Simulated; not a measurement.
An input meant for Sr2O3 (charge 0, singlet).

```yaml
crystal:
  periodic: [false, false, false]
  atoms:
    - {symbol: Sr, position_ang: [-1.085777, 0.325518, -1.200655]}
    - {symbol: Sr, position_ang: [0.665765, 0.010294, 1.510954]}
    - {symbol: O, position_ang: [1.173668, -0.017370, -0.760271]}
    - {symbol: O, position_ang: [0.426756, -1.263012, -0.422226]}
    - {symbol: O, position_ang: [-1.180403, 0.944571, 0.872199]}
basis:
  gaussian: {orbitals: def2-TZVP, final_grid: {core_spheres: 1, valence_spheres: 1, degree: 3}}
hamiltonian: {xc: {name: wB97M-V}}
output: {forces: true}
```

```sh
$ dft run in.yaml --threads 4 --pin off --events-out ev --progress --plain --max-ram 3916MiB
```

Shortened log:

```
Functional definition: wB97M-V
  name "wB97M-V"
  cite "Mardirossian & Head-Gordon, J. Chem. Phys. 144, 214110 (2016) doi:10.1063/1.4952647"
  cite "Becke, J. Chem. Phys. 107, 8554 (1997) doi:10.1063/1.475007"
  cite "Vydrov & Van Voorhis, J. Chem. Phys. 133, 244103 (2010) doi:10.1063/1.3521275"
  # Of w^i u^j: cxij and so on, Table III.
  parameter omega = 0.3/bohr
  parameter cx = 0.15
  parameter cx01 = 1.007
  parameter cx10 = 0.259
  parameter css00 = 0.443
  parameter css04 = -1.437
  parameter css10 = -4.535
  parameter css20 = -3.390
  parameter css43 = 4.278
  parameter cos00 = 1.000
  parameter cos10 = 1.358
  parameter cos20 = 2.924
  parameter cos21 = -8.812
  parameter cos60 = -1.390
  parameter cos61 = 9.142
  parameter b = 6.0
  parameter c = 0.01
  gx(w, u) = 1 - cx + cx01*u + cx10*w
  gss(w, u) = css00 + css04*u^4 + css10*w + css20*w^2 + css43*w^4*u^3
  gos(w, u) = cos00 + cos10*w + (cos20 + cos21*u)*w^2 + (cos60 + cos61*u)*w^6
  exchange = spin_sum(e_x_unif_sr(omega)*gx(b97_w, b97_u_x)) + cx*exact_x_sr(omega) + exact_x_lr(omega)
  correlation = spin_sum(e_c_pw_mod_same_spin*gss(b97_w, b97_u_same))
      + integral(e_c_pw_mod_opposite_spin*gos(b97_w_opposite, b97_u_opposite)) + vv10(b, c)
1079 factors; their error is unknown
303 factors; integrals over basis functions are off by at most 2.3e-5 eV
mean field evaluation 1: about -7794.2440 eV, gradient 9.5e1 eV
mean field evaluation 2: about -7579.9707 eV, gradient 1.9e2 eV
mean field evaluation 4: about -7805.5927 eV, gradient 5.2e1 eV
mean field evaluation 8: about -7811.9609 eV, gradient 6.1e-1 eV
mean field evaluation 16: about -7833.1163 eV, gradient 2.1e0 eV
mean field evaluation 32: about -7833.3000 eV, gradient 3.5e-3 eV
mean field -7833.29995083 eV, -287.8684635917 hartree, gradient 8.1e-5 eV, S^2 0.000000; 0 other end points of the search recorded, 0 dependent functions left out
the calculation of the forces begins
reference -7833.30001945 eV, -287.8684661133 hartree; 22, 22 occupied and 137, 137 virtual orbitals, 1079 factors
Total energy: -7833.30001945 eV, -287.8684661133 hartree
Atom 0 at    -1.085777     0.325518    -1.200655 Å, force     1.656422    -0.255224     2.728292 eV/Å
Atom 1 at     0.665765     0.010294     1.510954 Å, force    -1.798633     0.369447    -2.623888 eV/Å
Atom 2 at     1.173668    -0.017370    -0.760271 Å, force    -4.709647    -4.656900     2.506784 eV/Å
Atom 3 at     0.426756    -1.263012    -0.422226 Å, force     2.115754     6.732048    -0.589805 eV/Å
Atom 4 at    -1.180403     0.944571     0.872199 Å, force     2.736104    -2.189371    -2.021383 eV/Å
Dipole moment:    -0.564986     0.451746     0.417459 e Å
```

In this input the integration grid is far too coarse. Self-consistency was reached. The result belongs to that input, not to the species as meant.

In the def2 sets Sr takes a core potential; there is no spin–orbit coupling.

The calculation behind this (5 atoms in its input) took 19 s (wall time) on 4 threads of Arm Neoverse V2. The host was shared, and the program was a development build.
